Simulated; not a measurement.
Consider the formal exchange of groups at a C–Zn bond: `[F][Zn][CH]1CO1` + CH₃OH → `OCC1CO1` + `[F][ZnH]`.

Program: an electronic-structure code. Geometries: PBE0-D4/def2-TZVP. ΔE: electronic, gas phase. CCSD(T)/CBS is the MP2 limit (def2-TZVPP, def2-QZVPP) plus CCSD(T) − MP2 in def2-TZVPP, frozen cores. This one scheme is used for every species. Functionals use def2-TZVPP. HSE06 is defined as in plane-wave codes. Scalar relativity is left out up to krypton. Each species was taken in one conformer, which may not be the lowest.

| level | ΔE (kJ/mol) | difference from CCSD(T)/CBS |
| --- | --- | --- |
| PBE-D4 | -17.5 | 2.5 |
| r2SCAN-D4 | -22.1 | -2.1 |
| B97M-V | -30.6 | -10.6 |
| HSE06-D4 | -22.8 | -2.8 |
| CAM-B3LYP-D4 | -25.9 | -5.9 |
| ωB97M-V | -25.9 | -5.9 |
| PBE | -15.3 | 4.7 |
| revPBE | -10.1 | 9.9 |
| r2SCAN | -21.4 | -1.4 |
| PBE0 | -21.4 | -1.4 |
| r2SCANh | -23.2 | -3.2 |
| HSE06 | -21.1 | -1.1 |
| CCSD(T)/def2-SVP | -30.3 | -10.3 |
| HF/def2-TZVPP | -33.1 | -13.1 |
| CCSD(T)/def2-TZVPP | -22.6 | -2.6 |
| MP2/CBS(def2) | -15.7 | 4.3 |
| CCSD(T)/CBS | -20.0 | 0 |

Largest T1 diagnostic among the species: 0.018.

From BLYP to BHLYP (50 % exact exchange), in def2-TZVPP and without D4, ΔE moves by −15.1 kJ/mol. At CCSD(T), def2-SVP lies −10.3 kJ/mol from the extrapolated value and def2-TZVPP −2.6 kJ/mol.

Wall-clock times of runs on species here (3 to 11 atoms): PBE0-D4/def2-TZVPP single point (4 runs), 0.81 to 2.1 s each on 2 to 4 threads; CCSD(T)/def2-QZVPP single point, 87 s on 2 threads. They ran on AMD EPYC 7R13 or Arm Neoverse V2 (where recorded). Some hosts were shared with other jobs. The program was a development build.
